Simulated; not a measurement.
Calculation: frozen-core CCSD(T)/6-31g // PBE0-D3(BJ)/def2-TZVP run with an electronic-structure code.

Input:
```yaml
crystal:
  periodic: [false, false, false]
  atoms:
    - { symbol: Si, position_ang: [1.791651, 0.123535, -0.282411] }
    - { symbol: C, position_ang: [0.000392, -0.000054, 0.002427] }
    - { symbol: Si, position_ang: [-1.791579, -0.123545, 0.282833] }
    - { symbol: H, position_ang: [2.203379, -0.803116, -1.372127] }
    - { symbol: H, position_ang: [2.534712, -0.234724, 0.956585] }
    - { symbol: H, position_ang: [2.154753, 1.513163, -0.673237] }
    - { symbol: H, position_ang: [-2.508588, 0.907127, -0.516716] }
    - { symbol: H, position_ang: [-2.282892, -1.469444, -0.120668] }
    - { symbol: H, position_ang: [-2.10183, 0.087058, 1.723313] }
basis:
  gaussian: { orbitals: "6-31g" }
correlation:
  method: ccsd_t
magnetization:
  spin_polarized: true
  initial_magnetization: 2
```

Output:

```
WARN dft: RAYON_NUM_THREADS=2 ignored (pool sized by the plan → 2); use --threads N
Functional definition: HF
599 factors; integrals over basis functions are off by at most 1.8e-4 eV
mean field evaluation 1: about -16841.6843 eV, gradient 1.2e1 eV
mean field evaluation 2: about -16841.6911 eV, gradient 1.2e1 eV
mean field evaluation 4: about -16843.5859 eV, gradient 1.9e0 eV
mean field evaluation 8: about -16843.6431 eV, gradient 1.0e-3 eV
mean field evaluation 16: about -16843.6337 eV, gradient 2.3e-1 eV
mean field -16843.64305275 eV, -618.9924651572 hartree, gradient 4.6e-6 eV, S^2 2.034607; 0 other end points of the search recorded, 0 dependent functions left out
11 core orbitals not correlated
reference -16843.64305275 eV, -618.9924651572 hartree; 10, 8 occupied and 26, 28 virtual orbitals, 599 factors
second order -4.18754374 eV of doubles, -0.00000000 eV of singles
cycle   1  -5.04070673 eV  change   -8.5e-1 eV  update   8.0e-2
cycle   2  -5.46020295 eV  change   -4.2e-1 eV  update   3.4e-2
cycle   3  -5.49724501 eV  change   -3.7e-2 eV  update   1.1e-2
cycle   4  -5.49758026 eV  change   -3.4e-4 eV  update   4.6e-3
cycle   5  -5.50004006 eV  change   -2.5e-3 eV  update   1.9e-3
cycle   6  -5.50025555 eV  change   -2.2e-4 eV  update   5.1e-4
cycle   7  -5.50037163 eV  change   -1.2e-4 eV  update   2.1e-4
cycle   8  -5.50038601 eV  change   -1.4e-5 eV  update   7.7e-5
cycle   9  -5.50034628 eV  change    4.0e-5 eV  update   2.7e-5
cycle  10  -5.50034217 eV  change    4.1e-6 eV  update   9.9e-6
perturbative correction -0.09745098 eV, -0.0035812576 hartree
Total energy: -16849.24084590 eV, -619.1981802612 hartree
```
